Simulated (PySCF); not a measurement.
Geometry:
| atom | x (Å) | y (Å) | z (Å) |
| --- | --- | --- | --- |
| C1 | 1.072 | 0.510 | -1.651 |
| C2 | 1.554 | 0.127 | -0.457 |
| C3 | 2.895 | 0.630 | 0.007 |
| Al4 | 0.473 | -1.082 | 0.697 |
| O5 | -1.353 | -0.387 | 0.287 |
| C6 | -2.355 | -1.101 | -0.415 |
| C7 | -1.654 | 0.976 | 0.537 |
| H8 | 0.105 | 0.159 | -2.036 |
| H9 | 1.624 | 1.186 | -2.322 |
| H10 | 2.810 | 1.161 | 0.970 |
| H11 | 3.369 | 1.311 | -0.721 |
| H12 | 3.593 | -0.206 | 0.187 |
| H13 | 0.220 | -2.594 | 0.222 |
| H14 | 0.563 | -0.776 | 2.272 |
| H15 | -3.293 | -1.099 | 0.164 |
| H16 | -2.526 | -0.644 | -1.403 |
| H17 | -1.991 | -2.128 | -0.537 |
| H18 | -0.814 | 1.401 | 1.099 |
| H19 | -2.577 | 1.050 | 1.134 |
| H20 | -1.766 | 1.521 | -0.413 |

Geometry: PBE0-D3(BJ)/def2-SVP; GIAO shifts from PySCF, gas phase, non-relativistic, averaged over equivalent atoms.

At PBE0/pcSseg-1 (191 basis functions, 29 s wall time on 1 thread of an Arm Neoverse V1, shared host):
```csv
atoms,δ (ppm)
C2,168.9
C1,130.8
C6/C7,63.1
C3,29.6
Al4,88.6
O5,2.1
H9,5.98
H8,5.21
H13/H14,4.25
H15/H16/H17/H18/H19/H20,3.57
H10/H11/H12,1.98
```

Scale: TMS for ¹³C (σref 184.41), ¹H (σref 31.27); ²⁷Al (σref 489.28) vs AlH4-; ¹⁷O (σref 334.56) vs H2O (reference shieldings calculated alike).

Question: Estimate the result of repeating the calculation with HF/pcSseg-1.

Answer: 
```csv
atoms,δ at HF/pcSseg-1,change
C2,170.4,+1.5
C1,129.6,-1.2
C6/C7,57.0,-6.1
C3,26.5,-3.1
Al4,66.1,-22.5
O5,-25.0,-27.1
H9,5.78,-0.20
H8,4.94,-0.27
H13/H14,3.81,-0.44
H15/H16/H17/H18/H19/H20,3.50,-0.07
H10/H11/H12,1.92,-0.06
```

δ = σ(ref) − σ, references computed at the same level: ¹³C (σ = 190.85 ppm), ¹H (σ = 31.69 ppm) against TMS; ²⁷Al (σ = 516.24 ppm) against AlH4-; H2O for ¹⁷O (σ = 333.31 ppm).

The largest change is at O5 (donor oxygen of a Lewis adduct). Cost: 191 basis functions, 16 s wall time on 1 thread of an Arm Neoverse V1, shared host. The order of the carbon signals is the same at both levels.

Experimental scales use liquid or dissolved standards, which lie at an offset from isolated H2O (liquid H2O: subtract about 36 ppm).
